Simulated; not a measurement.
Q: Spin polarisation of the 5d5 shell in Re+. Start: [Xe] 4f14 5d(up 2.5, down 2.5) 6s(up 0.5, down 0.5); electrons of 5d are moved from spin down to spin up, other shells keep equal spins. Calculated with a radial shooting solver on a logarithmic mesh with Libxc functionals: scalar-relativistic Kohn-Sham, SCAN, spin-polarised, spherical densities, finite nucleus; meta-GGA in the generalised Kohn-Sham scheme; Fermi nuclear charge, rms radius of each element as measured or else 0.836 A^(1/3) + 0.57 fm. Estimate the energy gained and the exchange splitting at a moment of 4 Bohr magnetons.

A: At moment 4 the spin-polarisation energy is -2.969 eV and the 5d exchange splitting 3.051 eV, that is 0.763 eV per Bohr magneton; E = -I m^2/4 would give I = 0.742 eV.

Cost: of two timed runs behind this, the shorter took 0.35 s of wall time and the longer 0.37 s, on one thread (processor not recorded).
